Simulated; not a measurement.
Two isomers of CH7FOSi2: A = `C[SiH](F)[SiH2]O`, B = `O[SiH2]C[SiH2]F`.

Program: an electronic-structure code. Geometries: PBE0-D4/def2-TZVP. ΔE: electronic, gas phase. CCSD(T)/CBS is the MP2 limit (def2-TZVPP, def2-QZVPP) plus CCSD(T) − MP2 in def2-TZVPP, frozen cores. Functionals use def2-TZVPP. B3LYP here is the variant with VWN-RPA as its local correlation; programs differ in this. One conformer a species, not always the lowest.

A:

Z-matrix (Å, degrees):
```
C
Si 1 1.860
H 1 1.094 2 109.9
H 1 1.093 2 110.9 3 119.5
H 1 1.092 2 111.2 3 -119.6
F 2 1.616 1 108.3 3 -176.2
Si 2 2.354 1 113.0 3 65.5
H 2 1.491 1 110.1 3 -59.7
O 7 1.656 2 111.2 1 60.6
H 7 1.493 2 109.9 1 -175.6
H 7 1.486 2 110.3 1 -56.2
H 9 0.958 7 117.0 2 60.4
```

B:

```xyz
12

O    -2.5828    0.8096    0.1409
Si   -1.3118   -0.1674   -0.2483
C     0.3088    0.4812    0.4213
Si    1.8390   -0.3142   -0.2589
F     1.7350   -1.9053   -0.0810
H    -2.9122    0.7808    1.0394
H    -1.5324   -1.5432    0.2730
H    -1.2688   -0.1790   -1.7302
H     0.3692    1.5501    0.1776
H     0.3167    0.3975    1.5137
H     1.9798   -0.0354   -1.7097
H     3.0595    0.1253    0.4623
```

(1) Which isomer does CCSD(T)/CBS put lower? Give the gap. (Estimate.)

(2) Give E(B) − E(A) in kJ/mol with B3LYP-D4, PBE0-D4, CCSD/def2-TZVPP, B3LYP, r2SCAN-D4, CCSD(T)/def2-TZVPP, MP2/def2-TZVPP. (An estimate is asked.)

Largest T1 diagnostic: 0.012.

Results:

(1) The calculation gave: B, by 26.9 kJ/mol.

(2) The program gave: B3LYP-D4 -19.2, PBE0-D4 -15.6, CCSD/def2-TZVPP -28.3, B3LYP -18.4, r2SCAN-D4 -20.3, CCSD(T)/def2-TZVPP -27.8, MP2/def2-TZVPP -34.6. None reverses the order clearly.

From PBE to PBE0 (25 % exact exchange), in def2-TZVPP and without D4, E(B) − E(A) moves by −6.3 kJ/mol.

Wall-clock times of runs on species here (12 atoms): PBE0-D4/def2-TZVPP single point (2 runs), 3.5 to 9.1 s each; r2SCAN-D4/def2-TZVPP single point (2 runs), 5.5 to 12 s each; B3LYP-D4/def2-TZVPP single point (2 runs), 5.5 to 13 s each; PBE0-D4/def2-TZVP relaxation (2 runs), 56 to 82 s each; CCSD(T)/def2-TZVPP single point (2 runs), 3.4 to 7.3 min each; PBE0-D4/def2-TZVP vibrational analysis, 11 min. They ran on 4 threads of Arm Neoverse V1 (where recorded). Some hosts were shared, so the times are rough. The program was a development build.
